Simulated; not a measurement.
A CCSD(T) single point on `NC1CCCCC1`.

```yaml
crystal:
  periodic: [false, false, false]
  atoms:
    - {symbol: N, position_ang: [1.121034, -0.438204, 1.755514]}
    - {symbol: C, position_ang: [1.246813, 0.066631, 0.392380]}
    - {symbol: C, position_ang: [0.856695, -1.026451, -0.598497]}
    - {symbol: C, position_ang: [-0.644938, -1.286062, -0.615916]}
    - {symbol: C, position_ang: [-1.424321, -0.007075, -0.892191]}
    - {symbol: C, position_ang: [-1.056530, 1.088618, 0.099455]}
    - {symbol: C, position_ang: [0.445042, 1.341495, 0.106293]}
    - {symbol: H, position_ang: [1.389478, 0.277049, 2.420859]}
    - {symbol: H, position_ang: [0.159536, -0.678160, 1.963473]}
    - {symbol: H, position_ang: [2.309402, 0.290681, 0.246670]}
    - {symbol: H, position_ang: [1.171945, -0.714596, -1.600887]}
    - {symbol: H, position_ang: [1.404738, -1.940013, -0.354671]}
    - {symbol: H, position_ang: [-0.964074, -1.709384, 0.344735]}
    - {symbol: H, position_ang: [-0.880886, -2.045316, -1.367261]}
    - {symbol: H, position_ang: [-2.500724, -0.201290, -0.865480]}
    - {symbol: H, position_ang: [-1.194294, 0.338960, -1.908109]}
    - {symbol: H, position_ang: [-1.386936, 0.795228, 1.103972]}
    - {symbol: H, position_ang: [-1.592407, 2.012903, -0.135050]}
    - {symbol: H, position_ang: [0.702836, 2.109356, 0.843834]}
    - {symbol: H, position_ang: [0.745988, 1.735229, -0.872825]}
basis:
  gaussian: {orbitals: def2-SVP}
correlation: {method: ccsd_t}
```

```sh
$ dft run in.yaml --threads 2 --pin off --events-out ev --progress --plain --max-ram 32768MiB --backend cuda --devices 0, --max-vram 18GiB
```

The program prints (abridged):

```
Functional definition: HF
1692 factors; integrals over basis functions are off by at most 1.5e-3 eV
mean field evaluation 1: about -7859.9549 eV, gradient 4.1e1 eV
mean field evaluation 2: about -7859.9628 eV, gradient 4.1e1 eV
mean field evaluation 4: about -7864.6273 eV, gradient 4.9e0 eV
mean field evaluation 8: about -7864.6980 eV, gradient 1.6e-4 eV
mean field -7864.69800551 eV, -289.0223208187 hartree, gradient 1.7e-6 eV, S^2 0.000000; 0 other end points of the search recorded, 0 dependent functions left out
7 core orbitals not correlated: weight in the atoms' cores, before any rotation towards them, 1.000 or more for the frozen orbitals, at most 0.000 for the correlated occupied ones
reference -7864.69800551 eV, -289.0223208187 hartree; 21, 21 occupied and 135, 135 virtual orbitals, 1692 factors
second order -27.91722335 eV of doubles, -0.00000000 eV of singles
cycle   1  -29.28976013 eV  change    -1.4e0 eV  update   9.9e-2
cycle   2  -30.00735252 eV  change   -7.2e-1 eV  update   2.8e-2
cycle   3  -30.10841576 eV  change   -1.0e-1 eV  update   1.0e-2
cycle   4  -30.11020594 eV  change   -1.8e-3 eV  update   2.5e-3
cycle   5  -30.11194812 eV  change   -1.7e-3 eV  update   8.4e-4
cycle   6  -30.11219295 eV  change   -2.4e-4 eV  update   2.5e-4
cycle   7  -30.11211676 eV  change    7.6e-5 eV  update   1.1e-4
cycle   8  -30.11211390 eV  change    2.9e-6 eV  update   4.5e-5
perturbative correction -0.94190935 eV, -0.0346145303 hartree
Total energy: -7895.75202877 eV, -290.1635351243 hartree
```

It took 13 s on 2 threads of an AMD EPYC 7R13 on a shared host and a share of an NVIDIA H100 80 GB, with 0.97 GiB of host memory at the peak.

Correlation energy per correlated electron: -0.739 eV. T1 diagnostic: 0.0074.
